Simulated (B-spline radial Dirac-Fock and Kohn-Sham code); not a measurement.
Ionisation of each subshell: Ra¹¹⁺

System: the Ra¹¹⁺ ion in the configuration [Xe] 4f14 5d9; nuclear rms radius 5.7211 fm (A = 226).

Model: relaxed Dirac-Fock hole states (ΔSCF) with Breit and QED corrections and a finite nucleus. Program: a radial finite-basis atomic code. Correlation and solid-state effects are left out. Energies are counted from the vacuum level. Subshells whose hole state is unreliable or did not converge are left out.

All terms are in eV, carry their sign (relaxation lowers the binding energy) and add up to the binding energy; ⟨r⟩ is the mean radius of the orbital in the initial state.

```
subshell  −ε (Koopmans)  relaxation    Gaunt  retardation      QED  binding energy  ⟨r⟩ (bohr)
      1s       104811.7      -95.20  -454.64        43.50  -218.75        104086.6       0.015
      2s        19554.1      -55.02   -53.90         4.09   -35.17         19414.1       0.060
   2p1/2        18804.7      -60.50   -91.47         9.07    -2.04         18659.8       0.049
   2p3/2        15725.3      -55.26   -59.28        13.75    -4.36         15620.1       0.059
      3s         5050.0      -28.85   -10.41         0.76    -8.28          5003.2       0.157
   3p1/2         4711.4      -30.30   -17.84         1.47    -0.72          4664.0       0.148
   3p3/2         4002.4      -27.43   -11.12         2.73    -1.15          3965.4       0.165
   3d3/2         3462.0      -30.91    -7.95         0.76     0.59          3424.5       0.143
      4s         1402.0      -10.54    -2.32         0.17    -2.16          1387.1       0.343
   4p1/2         1250.7      -10.63    -4.06         0.33    -0.15          1236.2       0.343
   4p3/2         1067.7       -9.15    -2.28         0.64    -0.26          1056.6       0.377
   4d3/2          823.4       -9.27    -1.25         0.10     0.16           813.2       0.377
   4f5/2          468.0       -9.39     0.12        -0.08     0.14           458.8       0.383
   4f7/2          459.5       -9.15     0.37        -0.07     0.10           450.8       0.388
      5s          425.7       -1.99    -0.50         0.03    -0.51           422.7       0.733
   5p1/2          366.5       -1.83    -0.83         0.06    -0.02           363.9       0.765
   5p3/2          325.2       -1.43    -0.44         0.14    -0.05           323.4       0.834
      5d          231.6       -1.06    -0.10         0.01     0.03           230.5       0.956
```

For the deepest level, K (1s), the Breit terms make up -0.395 % of the binding energy, QED -0.210 % and orbital relaxation -0.091 %.

Spin-orbit splittings: 2p 3039.7 eV, 3p 698.5 eV, 4p 179.5 eV, 4f 7.98 eV, 5p 40.43 eV.

Going to the tabulated ground configuration of the next ion removes an electron from O4,5 (5d), computed at 230.5 eV. NIST lists 227 ± 2.5 eV as the ionisation energy of this species (theoretical), -3.45 eV from the computed value. Where a p, d or f shell is open in either ion the computed value averages over both j values and all terms, while the table refers to the lowest levels; that difference holds spin-orbit splitting (largest in heavy or highly charged ions), term energies where several electrons share open shells, and correlation, and it can reach 10 % or more.
